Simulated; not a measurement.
Problem. These are the eigenvalues of the occupied orbitals of an atom or ion with whole-number occupations (Ry). Method: scalar-relativistic Kohn-Sham, exchange-only LDA, spin-polarised, spherical densities, point nucleus; computed with a radial shooting solver on a logarithmic mesh with Libxc functionals.

| orbital | eigenvalue |
|---|---|
| 1s up | -6859.686 |
| 1s down | -6859.685 |
| 2s up | -1244.937 |
| 2s down | -1244.917 |
| 2p up | -1063.270 |
| 2p down | -1063.252 |
| 3s up | -308.3640 |
| 3s down | -308.3528 |
| 3p up | -256.6688 |
| 3p down | -256.6570 |
| 3d up | -205.5571 |
| 3d down | -205.5409 |
| 4s up | -77.95953 |
| 4s down | -77.93781 |
| 4p up | -61.02085 |
| 4p down | -60.99881 |
| 4d up | -41.93179 |
| 4d down | -41.90592 |
| 4f up | -20.95822 |
| 4f down | -20.92729 |
| 5s up | -20.72438 |
| 5s down | -20.60618 |
| 5p up | -15.79508 |
| 5p down | -15.65973 |
| 5d up | -10.17739 |
| 5d down | -10.03308 |

Which element is it, and in what charge state? The configuration may be excited. Open shells, if any, are filled with parallel spins first.

Solution. Z = 84, polonium, charge +8: Po8+ in [Xe] 4f14 5d8. The list shows which subshells hold electrons but not how many an open one holds; the 1s level, -3429.8 hartree, gives Z - s = 82.8 by -(Z - s)^2/2, which with screening and relativity narrows Z to a few neighbours, and the depths of the outer levels then fix element, charge and occupations together.

Timing: the run behind this needed 0.31 s of wall time on one thread (processor not recorded).
